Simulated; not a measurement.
CHCl2, charge -1, singlet, at a GFN2-xTB geometry (a gas-phase anion).

Here is a job for the program.
Input:
```yaml
crystal:
  periodic: [false, false, false]
  atoms:
    - {symbol: C, position_ang: [-0.12314110, -0.01095061, 0.90506640]}
    - {symbol: Cl, position_ang: [-0.00135195, 1.46667290, -0.18181659]}
    - {symbol: Cl, position_ang: [-0.00783095, -1.46169315, -0.21812909]}
    - {symbol: H, position_ang: [0.89495595, -0.01895205, 1.36867808]}
basis:
  gaussian:
    orbitals: def2-QZVP.json
total_charge: -1
magnetization: {spin_polarized: false}
correlation: {method: mp2}
```
The basis file holds def2-QZVP in the JSON format of the Basis Set Exchange. The run leaves the 11 core orbitals uncorrelated.

Question: What does this run give for the MP2 correlation energy, total energy, number of basis functions?

Answer: 
```yaml
MP2 correlation energy: -0.6122 Eh
total_energy: -958.0783 Eh
number_of_basis_functions: 227
```

def2-QZVP lacks the added diffuse functions that anions usually call for, so the energies still depend on the basis.
